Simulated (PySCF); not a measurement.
C2H7FOSi2.
Numbering: `[F:1]/[CH:2]=[CH:3]/[SiH2:4][O:5][SiH3:6]` (hydrogens: H7 on C2; H8 on C3; H9, H10 on Si4; H11, H12, H13 on Si6)

Method: PBE0-D3(BJ)/def2-SVP geometry optimisation, gas phase (PySCF 2.14.0); density fitting, grid level 1; the optimiser is geomeTRIC in internal coordinates, started from a GFN2-xTB structure with every atom displaced at random (about 0.01 Å).

Step 0: E = -22683.9493 eV
```
atom  x, y, z in Å  |  force x, y, z in eV/Å
F1     -2.8581    1.6345    0.0778   -0.606   0.634   0.058
C2     -1.7642    0.9079    0.0162    0.294   0.264   0.056
C3     -1.8001   -0.3984   -0.1449    2.847  -0.648   0.019
Si4    -0.1914   -1.4464   -0.2179   -2.719   0.011   0.512
O5      1.0729   -0.5121   -0.0507    1.359   1.000   0.130
Si6     2.1541    0.6803    0.2062   -0.179  -0.410   0.109
H7     -0.8619    1.5194    0.1171    0.055   0.016  -0.001
H8     -2.7276   -0.8734   -0.2282   -1.871  -0.829  -0.152
H9     -0.0988   -2.0684   -1.5111   -0.052  -0.737  -0.908
H10    -0.1995   -2.4032    0.9060   -0.104  -0.411   0.102
H11     3.4546    0.0250    0.1405    0.756   0.033   0.052
H12     1.9696    1.6687   -0.8415    0.099   0.685  -0.512
H13     1.8563    1.2493    1.5201    0.121   0.393   0.533
```

**Question.** Estimate the geometry and energy of step 1. (The exact step hangs on the optimiser's Hessian estimate; all steps are aligned on step 0, rigid shifts and turns removed.)

**Answer.** E = -22684.2601 eV, largest force 0.471 eV/Å
```
atom  x, y, z in Å  |  force x, y, z in eV/Å
F1     -2.8827    1.6524    0.0864    0.150  -0.185   0.010
C2     -1.7861    0.8980    0.0304   -0.046   0.165   0.021
C3     -1.8056   -0.4240   -0.1166   -0.309  -0.318  -0.159
Si4    -0.2595   -1.4640   -0.2362    0.107   0.215   0.039
O5      1.0677   -0.4757   -0.0597   -0.284  -0.308  -0.063
Si6     2.1957    0.6942    0.2114    0.023   0.123  -0.040
H7     -0.8789    1.5059    0.1219   -0.009   0.000  -0.007
H8     -2.8026   -0.9037   -0.2043    0.380   0.173   0.053
H9     -0.2003   -2.1942   -1.5468    0.027   0.205   0.072
H10    -0.2772   -2.5193    0.8215    0.063   0.088   0.061
H11     3.5732    0.1182    0.2395   -0.066  -0.064  -0.016
H12     2.1263    1.7223   -0.8763   -0.008  -0.062   0.042
H13     1.9360    1.3730    1.5185   -0.028  -0.034  -0.012
```

The energy changes by -0.3109 eV. The first-order estimate −F·Δx gives -0.7750 eV and the mean of the old and new forces, exact on a quadratic surface, -0.3215 eV. The step makes an angle of 68° with the force vector and moves no atom by more than 0.180 Å.

The cost below is that of the whole optimisation. Hardware: an Arm Neoverse V1 with one thread, no GPU, shared host. Cost: 2.0 min, 0.53 GiB resident at most.
